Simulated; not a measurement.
Values are calculated unless marked as measured or tabulated.
U68+, 24 electrons, occupied as [Ar] 3d6.

Code: a radial shooting solver on a logarithmic mesh with Libxc functionals. Model: Dirac Kohn-Sham, relativistic LDA (MacDonald-Vosko exchange, VWN5 correlation), spin-unpolarised, spherical densities, finite nucleus; open shells fill j = l - 1/2 first; Fermi nuclear charge, rms radius 5.8571 fm.

Energy parts (hartree):
total: -23214.8170
kinetic: 29098.2671
electron-nucleus: -55039.4831
Hartree: 2937.8875
exchange-correlation: -211.4886

Orbitals (lengths in bohr, moments of r in powers of bohr):
orbital  occ.  eigenvalue (hartree)  <1/r>
1s1/2       2             -4400.833  121.7
2s1/2       2             -967.9104  30.93
2p1/2       2             -942.2258  30.87
2p3/2       4             -802.5223  22.83
3s1/2       2             -362.9031  11.74
3p1/2       2             -352.1164  11.65
3p3/2       4             -316.9020  9.491
3d3/2       4             -301.1503  9.362
3d5/2       2             -293.6713  8.925

The highest occupied level is 3d5/2 at -7991.2 eV. Summed over all electrons, <r^2> = 0.3370 bohr^2, which gives a Langevin (diamagnetic) susceptibility term of -0.267 x 10^-6 cm^3/mol. The electron density at the nucleus is 5.976e+06 e/bohr^3. The density falls to 0.001 e/bohr^3 at r = 0.49 bohr.

Timing: the calculation behind this took 0.07 s of wall time on one thread (processor not recorded).
